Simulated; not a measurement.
def2 core potentials replace the inner electrons of Sn.

## C$_{12}$H$_{23}$N$_{3}$Sn, SMILES `C[N]([Sn]([N](C)C)([N](C)C)[c]1ccccc1)C` (charge 0, multiplicity 1)

Method: PBE0-D3(BJ)/def2-SVP.

The HOMO is -5.55 eV, the dipole moment comes out as 1.20 D and the LUMO is -0.60 eV. The HOMO–LUMO gap is 4.95 eV and the vertical ionisation energy (Delta-SCF) is 6.98 eV. The adiabatic ionisation energy (no zero-point term) comes out as 6.62 eV and the hole reorganisation energy (four-point) comes out as 0.961 eV. The total energy is -848.4639 Ha.

```xyz
39

C     -1.0268    -0.8309    -2.7490
N     -1.3158     0.1483    -1.7354
C     -2.6811     0.6069    -1.7555
Sn    -0.3505     0.0778     0.0630
C      1.7196    -0.3099    -0.2828
C      2.5101    -0.8874     0.7197
C      3.8766    -1.0820     0.5189
C      4.4674    -0.6973    -0.6841
C      3.6914    -0.1130    -1.6844
C      2.3249     0.0817    -1.4843
N     -0.8271     1.8807     0.8857
C     -0.6974     3.0579     0.0657
C     -0.4909     2.1061     2.2682
N     -1.0367    -1.2384     1.4659
C     -0.6781    -2.6293     1.3855
C     -2.3455    -1.0165     2.0249
H      0.0170    -1.1761    -2.6834
H     -1.1651    -0.4037    -3.7623
H     -1.6771    -1.7311    -2.6927
H     -2.9106     1.1265    -2.7071
H     -3.4218    -0.2160    -1.6535
H     -2.8638     1.3205    -0.9372
H      2.0590    -1.1865     1.6704
H      4.4836    -1.5350     1.3069
H      5.5379    -0.8503    -0.8414
H      4.1530     0.1948    -2.6261
H      1.7278     0.5477    -2.2737
H     -1.4063     3.8439     0.3923
H     -0.9232     2.8262    -0.9867
H      0.3184     3.5091     0.0984
H     -0.5666     1.1713     2.8450
H     -1.1858     2.8365     2.7272
H      0.5364     2.5065     2.4132
H     -0.6345    -3.0856     2.3946
H      0.3159    -2.7589     0.9290
H     -1.3961    -3.2376     0.7930
H     -2.3924    -1.3663     3.0753
H     -3.1529    -1.5470     1.4745
H     -2.5927     0.0564     2.0223
```
